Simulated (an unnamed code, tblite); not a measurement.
Cost and result up the ladder for Be(SMe)2 (C2H6BeS2) (11 atoms). The state is a singlet with charge 0. Geometry: PBE-D4/def2-SVP.

```
atom    x (Å)    y (Å)    z (Å)
 Be1   0.7922  -0.6634  -0.1004
  S2   1.2603  -0.3917   1.7258
  C3  -0.3856  -0.5299   2.5600
  H4  -1.1478   0.1123   2.0811
  H5  -0.2423  -0.1897   3.6030
  H6  -0.7339  -1.5795   2.5731
  S7   0.3343  -0.9439  -1.9278
  C8   0.0753   0.7897  -2.5207
  H9  -0.6053   1.3565  -1.8587
 H10  -0.3871   0.7165  -3.5231
 H11   1.0399   1.3231  -2.6123
```

The unnamed code on 2 threads of Arm Neoverse V2 on a shared host; xTB runs through tblite. Times are rough, summed over both states, and most runs start from the orbitals of an earlier one. PBE0-D4/def2-TZVP serves as the yardstick here, not as an exact answer. The other state is a triplet.

The xTB rows come from tblite. HOMO above LUMO, or a gap near zero within one spin, warns that the state may not be the lowest or that an electron is smeared out.

xTB has no spin-polarisation term.

```csv
level,functions,wall time,vertical triplet (eV),difference from PBE0-D4/def2-TZVP (eV),remarks
GFN1-xTB,42,–,4.75,0.21,–
GFN2-xTB,36,–,4.06,-0.48,–
PBE-D4/def2-TZVP,191,9.6 s,4.10,-0.44,gap within one spin near zero (triplet)
PBE0-D4/def2-TZVP (with forces),191,31 s,4.54,0.00,–
```
